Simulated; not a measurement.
Problem. Coulomb parameter of the 6d shell of the dubnium ion Db+ in the model configuration [Rn] 5f14 6d1 7s2 7p1, as a second difference U = [E(n + 0.5) + E(n - 0.5) - 2 E(n)] / (0.5)^2 with all orbitals relaxed. "Bare": the charge of the atom changes with n. "Screened": the 7p shell takes up the change at fixed total charge, which measures U(6d,6d) + U(7p,7p) - 2 U(6d,7p). Calculated with a radial shooting solver on a logarithmic mesh with Libxc functionals: scalar-relativistic Kohn-Sham, r2SCAN, spin-unpolarised, spherical densities, finite nucleus; meta-GGA in the generalised Kohn-Sham scheme; Fermi nuclear charge, rms radius 5.96 fm (estimated from 0.836 A^(1/3) + 0.57 fm). Estimate both.

Solution. U(bare) = 8.729 eV, U(screened by 7p) = 1.120 eV, against the Slater integral F0(6d,6d) = 11.281 eV with frozen orbitals.

Timing: 5 timed runs behind this needed 0.18 to 0.2 s of wall time each (median 0.19 s), on one thread (processor not recorded).
